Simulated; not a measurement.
Values are calculated unless marked as measured or tabulated.
Zn3+, configuration [Ne] 3p6 3d9 4f2 (not the ground configuration). Code: a radial shooting solver on a logarithmic mesh with Libxc functionals. Model: scalar-relativistic Kohn-Sham, PBE, spin-polarised, spherical densities, finite nucleus; open shells are filled with parallel spins first; Fermi nuclear charge, rms radius 3.9283 fm.

Normalised radial functions P(r) = r R(r), r in bohr:

```
   r/bohr * 3s up, o 4f up (the largest magnitude, 1.37, reaches the edge; | marks zero, & curves that meet)
  0.00292                             o *
 0.003895                             o  *
 0.005153                             o   *
 0.006818                             o    *
 0.009021                             o     *
  0.01194                             o      *
  0.01592                             o       *
  0.02106                             o       *
  0.02787                             o       *
  0.03688                             o      *
  0.04879                             o    *
  0.06508                             &
  0.08611                       *     o
   0.1139                 *           o
   0.1507              *              o
   0.2011                 *           o
    0.266                           * o
    0.352                             o           *
   0.4657                             o                       *
   0.6162                             |o                         *
   0.8219                             | o                  *
    1.087                             |  o       *
    1.439                             |   *o
    1.904                             |*     o
    2.519                             *         o
     3.36                             *          o
    4.445                             *        o
    5.882                             *    o
    7.782                             * o
     10.3                             &
```

3s up (empty): eigenvalue -206.77 eV, 2 radial nodes at r = 0.0652, 0.276 bohr, <r> = 0.664 bohr, 90 % of the charge inside 0.989 bohr. 4f up: eigenvalue -13.863 eV, 0 radial nodes, <r> = 3.69 bohr, 90 % of the charge inside 5.40 bohr.

Cost: the calculation behind this took 0.15 s on one thread of Arm Neoverse V2. The host was shared with other jobs, which can slow a run.
